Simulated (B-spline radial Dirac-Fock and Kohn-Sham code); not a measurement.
The computed values come from a radial atomic solver: Dirac-Fock densities.

**Question.** This computed X-ray form factor belongs to an atom or ion in its tabulated ground configuration. Which?

```
sin θ/λ (Å⁻¹)     f₀
         0.08  4.997
         0.09  4.996
         0.17  4.987
         0.28  4.965
         0.32  4.955
         0.37  4.939
          1.1  4.503
         1.28  4.346
          1.5  4.138
```

**Answer.** Rh⁴⁰⁺, with 5 electrons in [He] 2s2 2p1. f₀ tends to the number of electrons as s goes to zero, which the first rows give only roughly, and the rate of fall reflects the nuclear charge, 45.

**Question.** This computed X-ray form factor belongs to an atom or ion in its tabulated ground configuration. Which?

```tsv
sin θ/λ (Å⁻¹)	f₀
0.1	48.788
0.5	44.096
0.7	40.087
0.8	37.881
1	33.378
1.1	31.189
1.4	25.338
1.6	22.225
5	6.383
```

**Answer.** U⁴³⁺, with 49 electrons in [Kr] 4d10 4f3. f₀ tends to the number of electrons as s goes to zero, which the first rows give only roughly, and the rate of fall reflects the nuclear charge, 92.
